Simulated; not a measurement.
Consider the substitution at a C–N bond: `NCCO` + `BO` → `BOCCO` + NH₃.

Program: an electronic-structure code. Geometries: PBE0-D4/def2-TZVP. ΔE: electronic, gas phase. CBS: MP2 limit from def2 TZ/QZ plus the TZ coupled-cluster correction, frozen cores. This one scheme is used for every species. DFT in def2-TZVPP. One conformer a species, not always the lowest.

`NCCO`:

Z-matrix (Å, degrees):
```
C
C 1 1.507
N 1 1.452 2 109.8
H 1 1.102 2 108.1 3 125.1
H 1 1.095 2 108.2 3 -119.0
O 2 1.418 1 107.7 3 -64.9
H 2 1.098 1 109.7 3 174.4
H 2 1.097 1 109.0 3 55.4
H 3 1.013 1 108.8 2 58.0
H 3 1.012 1 110.8 2 175.8
H 6 0.959 2 108.8 1 167.1
```

`BO`:

Cartesian coordinates in Å:
```
B -0.248 0.231 -0.249
O 0.144 -0.869 0.422
H -1.262 0.147 -0.878
H 0.404 1.240 -0.206
H 0.963 -0.749 0.910
```

`BOCCO`:

```xyz
12

B    -0.129   -1.340   -1.720
O    -0.798   -0.461   -0.960
C    -0.458   -0.220    0.393
C     0.158    1.160    0.527
O     0.409    1.485    1.873
H     0.776   -1.978   -1.248
H    -0.477   -1.448   -2.859
H    -1.372   -0.272    0.989
H     0.239   -0.988    0.750
H    -0.542    1.907    0.147
H     1.068    1.218   -0.087
H     1.128    0.936    2.195
```

NH₃:

Z-matrix (Å, degrees):
```
N
H 1 1.013
H 1 1.013 2 107.1
H 1 1.013 2 107.1 3 -114.5
```

```csv
level,ΔE (kJ/mol)
r2SCAN-D4,8.9
ωB97X-V,10.4
```

**Question.** What does CCSD(T)/CBS give? (Estimate.)

**Answer.** The calculation gave: +10.4 kJ/mol. The listed levels differ from it by -1.5, 0.0 kJ/mol.

Largest T1 diagnostic among the species: 0.014.

CCSD(T)/CBS has its own doubt, a few kJ/mol and more with outer-core shells, so smaller differences from it don't rank the levels.

Wall-clock times of runs on species here (4 to 12 atoms): PBE0-D4/def2-TZVPP single point (4 runs), 0.46 to 7.5 s each; PBE0-D4/def2-TZVP relaxation (4 runs), 2.4 to 79 s each. They ran on 2 to 4 threads of AMD EPYC 7R13 or Arm Neoverse V1 (where recorded). Some hosts were shared, and the program was a development build.
